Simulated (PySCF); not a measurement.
Match the calculated data to a structure.

All candidates are C5H9NO.

* Polarisability: 73.7 au [CAM-B3LYP/def2-SVPD]
* Dipole: 0.91 D [CAM-B3LYP/def2-SVPD]
* Rotational structure: rotational constants A, B, C: 6.425, 1.413, 1.267 GHz [GFN2-xTB]
* UV, first state: lowest singlet excitation: 6.34 eV (196 nm, f = 0.000) [TDDFT CAM-B3LYP/def2-SVPD]
* Triplet: lowest triplet excitation (Tamm–Dancoff): 4.44 eV [TDA CAM-B3LYP/def2-SVPD]
* 13C NMR: chemical shifts (computed TMS as zero) by class: 163.4 (1 C), 151.4 (1 C), 121.4 (1 C), 73.9 (1 C), 23.4 (1 C) ppm [GIAO PBE0/pcSseg-1]

Gas-phase values; electronic properties from PySCF, density fitting. Levels stand in brackets. One conformer (not necessarily the lowest) at the GFN2-xTB geometry, without solvent, vibrations or thermal averaging. Each NMR value is the plain mean over a class of atoms that symmetry, rotation or inversion makes alike.

Question: Which candidate is it?
A. `CC/C=C/C(N)=O`
B. `CC(=O)N=C(C)C`
C. `COCCCC#N`
D. `C/N=C/C1COC1`
E. `[H]/N=C/OCC(=C)C`

Answer: E. It is `[H]/N=C/OCC(=C)C`. Numbering: `[H]/[N:7]=[CH:6]/[O:5][CH2:4][C:2](=[CH2:1])[CH3:3]`. Its formula, C5H9NO, gives 2 degrees of unsaturation: 0 rings and 2 π bonds in the structure found. 5 carbons fall into 5 classes; from least to most shielded: C=N carbon [C6] (163.4 ppm), fully substituted alkene carbon [C2] (151.4 ppm), terminal =CH2 carbon [C1] (121.4 ppm), sp3 carbon bound to oxygen [C4] (73.9 ppm), allylic carbon [C3] (23.4 ppm). The optimised geometry has point group C1 and is an asymmetric top.

The others, at the same levels:
- `C/N=C/C1COC1` fails: it has 4 carbon classes against 5; its computed 13C shifts are 168.0 (1 C), 75.3 (2 C), 50.8 (1 C), 44.4 (1 C) ppm, rotational constant A is 9.048 GHz (against 6.425 GHz) and smallest rotational constant is 1.212 GHz (against 1.267 GHz).
- `CC(=O)N=C(C)C` fails: its computed 13C shifts are 179.5 (1 C), 164.7 (1 C), 29.6 (1 C), 27.2 (1 C), 24.6 (1 C) ppm, rotational constant A is 4.739 GHz (against 6.425 GHz) and smallest rotational constant is 1.515 GHz (against 1.267 GHz).
- `COCCCC#N` fails: its computed 13C shifts are 124.3 (1 C), 72.9 (1 C), 61.5 (1 C), 31.3 (1 C), 14.0 (1 C) ppm and rotational constant A is 4.746 GHz (against 6.425 GHz).
- `CC/C=C/C(N)=O` fails: its computed 13C shifts are 165.9 (1 C), 159.6 (1 C), 126.4 (1 C), 32.0 (1 C), 16.4 (1 C) ppm, lowest singlet excitation is 4.94 eV (251 nm, f = 0.000) (against 6.34 eV) and lowest triplet excitation (Tamm–Dancoff) is 3.94 eV (against 4.44 eV).

Each candidate is one conformer, not necessarily the lowest. Dipoles, sizes and rotational constants follow the conformer. The torsions of the flexible species, by atom-mapped SMILES:
- `[H]/[N:7]=[CH:6]/[O:5][CH2:4][C:2](=[CH2:1])[CH3:3]`: C1–C2–C4–O5 -120°, C2–C4–O5–C6 -179°, C4–O5–C6–N7 1°
- `[CH3:1]/[N:2]=[CH:3]/[CH:4]1[CH2:5][O:6][CH2:7]1`: N2–C3–C4–C5 -131°
- `[CH3:1][C:2](=[O:3])[N:4]=[C:5]([CH3:6])[CH3:7]`: C1–C2–N4–C5 110°
- `[CH3:1][O:2][CH2:3][CH2:4][CH2:5][C:6]#[N:7]`: C1–O2–C3–C4 178°, O2–C3–C4–C5 -63°, C3–C4–C5–C6 -66°
- `[CH3:1][CH2:2]/[CH:3]=[CH:4]/[C:5]([NH2:6])=[O:7]`: C1–C2–C3–C4 -120°, C3–C4–C5–N6 -179°, H–N6–C5–C4 1°, H–N6–C5–C4 180°

Wall-clock times with 16 atoms in the input: PBE0/pcSseg-1 NMR shielding (5 runs), 15 to 20 s each; TDDFT PBE0/def2-SVPD (2 runs), 23 to 29 s each; TDDFT CAM-B3LYP/def2-SVPD (2 runs), 39 to 41 s each. They ran on one thread of Arm Neoverse V2 or Intel Xeon 6975P-C (where recorded). The times give a sense of scale, and aren't a controlled comparison. Some hosts were shared with other jobs.
